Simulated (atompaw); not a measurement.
LDA (PW92) PAW (atompaw) dataset for nitrogen (N), scalar-relativistic all-electron reference.

atompaw 4.2.0.5 was run on this input:

```
N 7
LDA-PW scalarrelativistic loggrid 1500 logderivrange -3 5 201
2 2 0 0 0 0
2 1 3
0 0 0
c
v
v
2
2.25 2.20 1.60 1.40
y
-0.5
n
y
0.15
n
y
0.05
y
2.7
n
custom rrkj vanderbiltortho besselshape
3 0 troulliermartins
1.15
2.25
2.25
2.25
2.25
2.25
PWSCFOUT
UPFDX 0.0125d0 UPFXMIN -7.d0 UPFZMESH 7.d0
END
```

Command:

```bash
atompaw < N.input > N.log
```

Resulting log (summary file):

```
Completed calculations for N (AE)

 Exchange-correlation type: LDA, Perdew-Wang correlation

 Radial integration grid is logarithmic
 r0 =   1.0695298E-03 h =   7.4867086E-03   n =      1500 rmax =   8.0000000E+01

 Scalar relativistic calculation

 AEatom converged in  29 iterations
   nz     =   7.00
   delta  =       4.189129045247E-17

 All Electron Orbital energies:
  n  l      occupancy      energy
  1  0      2.0000000E+00 -2.8040428E+01
  2  0      2.0000000E+00 -1.3539269E+00
  2  1      3.0000000E+00 -5.3207616E-01

 Total energy
   Total                    :     -108.10914075356975

 ---
 Completed calculations for N (SC)

 Exchange-correlation type: LDA, Perdew-Wang correlation

 Radial integration grid is logarithmic
 r0 =   1.0695298E-03 h =   7.4867086E-03   n =      1500 rmax =   8.0000000E+01

 Scalar relativistic calculation

 SCatom converged in   1 iterations
   nz     =   7.00
   delta  =       2.294579194732E-17

 Valence Electron Orbital energies:
  n  l      occupancy      energy
   2  0      2.0000000E+00 -1.3539269E+00
   2  1      3.0000000E+00 -5.3207616E-01

 Total energy
   Total                    :     -108.10914075250456
   Valence                  :      -26.76982547886114

 PAW parameters:
       lmax =            2
         rc =    2.2657249641938222
        irc =         1024
   rc_shape =    2.2153799686410895
    rc_vloc =    1.6053023115713025
    rc_core =    1.4027789322566941
   Vloc: Norm-conserving Troullier-Martins with l= 3;e=   0.0000E+00
   Projector type: RRKJ pseudization + Vanderbilt ortho.
   Bessel compensation charge shape zeroed at   2.2154E+00

 Number of basis functions     6
 No.   n  nodes  l      Energy         Cp coeff         Occ
  1    2    1    0   -0.1353927E+01 -0.1117537E+02  0.2000000E+01
  2  999    2    0   -0.5000000E+00 -0.9189977E+00  0.0000000E+00
  3    2    0    1   -0.5320762E+00 -0.6548935E+01  0.3000000E+01
  4  999    1    1    0.1500000E+00 -0.1618050E+00  0.0000000E+00
  5  999    0    2    0.5000000E-01  0.1510211E+03  0.0000000E+00
  6  999    1    2    0.2700000E+01  0.4787001E+01  0.0000000E+00

 Eigenvalues of overlap operator (in the basis of projectors):
    1        3.15195561E-02
    2        1.22122123E-01
    3        1.20705665E+01
    4        1.89096951E+01
    5        2.60164354E+01
    6        7.73631160E+02

 Orbital leakage outside PAW augmentation regions
   orb  is_core?  %out_of_sphere
   1 0    T           0.00
   2 0    F           7.77
   2 1    F          15.51

 Summary of PAW energies
   Total valence energy     :    -26.76982892403355
   Smooth energy            :      0.71588370180777
   One center               :    -27.48571262584131
   Smooth kinetic           :      6.10046425379837
   Vloc energy              :     -3.32407582667815
   Smooth exch-corr         :     -3.10281345704079
   One-center xc            :     -9.18190847452817
```

The run took about 2 s on one core of a shared server CPU.
